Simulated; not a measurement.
Input:

Input:
```yaml
crystal:
  periodic: [false, false, false]
  atoms:
    - {symbol: S, position_ang: [-0.00363453, -0.14274570, -1.42474196]}
    - {symbol: H, position_ang: [0.98044135, 0.77796694, -1.50922476]}
    - {symbol: H, position_ang: [-0.97661241, 0.79001560, -1.50559534]}
    - {symbol: S, position_ang: [0.00497619, 0.14272871, 1.42473961]}
    - {symbol: H, position_ang: [0.96571839, -0.80260516, 1.50581212]}
    - {symbol: H, position_ang: [-0.99101385, -0.76510562, 1.50904562]}
basis:
  gaussian:
    orbitals: def2-TZVP
hamiltonian:
  xc: b3lyp
  dispersion: d3bj
total_charge: 1
magnetization: {spin_polarized: true, initial_magnetization: 1}
phonons: {temperatures: {t_min: 298.15, t_max: 298.15, t_step: 100}}
```

Question: Predict the final energy.

Answer: -798.53775 Eh (B3LYP-D3(BJ)/def2-TZVP). The basis has 98 functions.

It need not be the lowest isomer of its formula.
